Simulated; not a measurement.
Es94+, 5 electrons, occupied as [He] 2s2 2p1 (the NIST ground configuration).

Method: non-relativistic Kohn-Sham, PBE, spin-polarised, spherical densities, point nucleus; open shells are filled with parallel spins first (spin-orbit coupling, left out, can overturn this in heavy ions); relativity is left out, which matters for an element this heavy; computed with a radial shooting solver on a logarithmic mesh with Libxc functionals.

Energy parts (eV):
| part | energy |
|---|---|
| total | -360445.21 |
| kinetic | 360441.15 |
| electron-nucleus | -727105.08 |
| Hartree | 8744.48 |
| exchange-correlation | -2525.76 |

Orbitals (lengths in bohr, moments of r in powers of bohr):
1s up: occ. 1; eigenvalue (eV) -129347.6; <1/r> 98.59
1s down: occ. 1; eigenvalue (eV) -129319.1; <1/r> 98.61
2s up: occ. 1; eigenvalue (eV) -31349.86; <1/r> 24.26
2s down: occ. 1; eigenvalue (eV) -31300.85; <1/r> 24.23
2p up: occ. 1; eigenvalue (eV) -31088.98; <1/r> 24.21
2p down: occ. 0; eigenvalue (eV) -31028.24; <1/r> 24.19

The highest occupied level is 2p up at -31089 eV. For comparison, the ionisation energy in NIST's Atomic Spectra Database is 38100 eV (theoretical). In exact Kohn-Sham theory the highest level is minus the ionisation energy, but local and semilocal functionals leave it too shallow, through self-interaction and a potential that decays too fast; potentials with the right tail come closer.

Cost: the run behind this took 0.08 s of wall time on one thread (processor not recorded).
